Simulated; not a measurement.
Relaxation path of Si(OH)4 (intended: SMILES O[Si](O)(O)O) (positions of O1 and Si2 exchanged). Calculation: PBE0/def2-TZVP, restricted.

```xyz
9

O      0.0032    -0.0026    -0.0034
Si     0.7300     1.1896    -0.8331
O     -1.0587     0.7072     1.0013
O     -0.6490    -1.0050    -1.1043
O      0.9826    -0.9075     0.9239
H      0.9659     1.9881    -0.3694
H     -1.4016     0.2003     1.7312
H     -1.1196    -0.6278    -1.8416
H      1.5473    -1.5424     0.4954
```
Charge 0, spin multiplicity 1.

Energy above the end point at the optimiser's evaluations (trial steps that it rejected included):

```
evaluation | kcal/mol
        1 | ############################## 348.32
        2 | ############### 175.40
        3 | ########### 126.30
        4 | ######### 104.30
        5 | ####### 79.13
        6 | #### 48.20
        7 | ## 24.47
        8 | # 10.05
        9 | # 6.35
       10 |  4.05
       11 |  2.55
       12 |  1.54
       13 |  0.95
       14 |  0.56
       15 |  0.27
       16 |  0.11
       17 |  0.04
       18 |  0.01
       19 |  0.01
       20 |  0.00
       21 |  0.00
       22 |  0.00
       23 |  0.00
```

Distances along the way (Å):

| evaluation | O1–Si2 | O1–H6 | Si2–O3 | Si2–O4 |
|---|---|---|---|---|
| 1 | 1.62 | 2.24 | 2.61 | 2.61 |
| 5 | 1.89 | 2.61 | 2.77 | 2.71 |
| 9 | 2.19 | 2.71 | 3.08 | 2.98 |
| 14 | 2.40 | 2.79 | 3.11 | 3.00 |
| 18 | 2.40 | 2.79 | 3.07 | 2.97 |
| 23 | 2.39 | 2.78 | 3.06 | 2.97 |

Outcome: it ends as a unit of H2O3 + H2OSi held by a long O1···Si2 bond of 2.39 Å; minimum (C1). Another start of this set ends 263.0 kcal/mol lower at this level (the intended structure, SMILES O[Si](O)(O)O; S4).
